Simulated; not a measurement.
Au LIII, configuration [Ar] 3d9. Method: scalar-relativistic Kohn-Sham, SCAN, spin-polarised, spherical densities, finite nucleus; open shells are filled with parallel spins first (spin-orbit coupling, left out, can overturn this in heavy ions); meta-GGA in the generalised Kohn-Sham scheme; Fermi nuclear charge, rms radius 5.4371 fm; computed with a radial shooting solver on a logarithmic mesh with Libxc functionals.

Radial electron density D(r) = 4 pi r^2 rho(r):

r (bohr)   D(r) (e/bohr)   spin D(r)
0.0009808          10.03  -0.0000103
0.001217           13.76  -0.0000141
0.001511           18.69  -0.0000191
0.00189            25.38  -0.0000260
0.002346           33.59  -0.0000346
0.002911           43.68  -0.0000452
0.003613           55.58  -0.0000578
0.004485           68.85  -0.0000709
0.005566           82.55  -0.0000780
0.006908           95.10  -0.0000566
0.008573           104.5   0.0000690
0.01064            108.9    0.000540
0.01331            107.2     0.00219
0.01652            101.3     0.00720
0.0205             96.03      0.0214
0.02545            97.62      0.0601
0.03158            109.9       0.158
0.0392             129.1       0.386
0.04865            142.6       0.867
0.06038            138.2        1.75
0.07494            118.2        3.15
0.09375            101.9        4.95
0.1164             106.1        6.39
0.1444             116.0        6.65
0.1792             102.7        5.27
0.2224             63.51        3.02
0.2761             25.04        1.16
0.3426             5.763       0.271
0.4252            0.6934      0.0344
0.5278           0.03805     0.00205

D(r) has 3 maxima, at r = 0.0112, 0.0519, 0.147 bohr, and minima at 0.0222, 0.0992 bohr, inside which lie 1.91, 11.19 electrons.

The run behind this needed 0.12 s on one thread (processor not recorded).
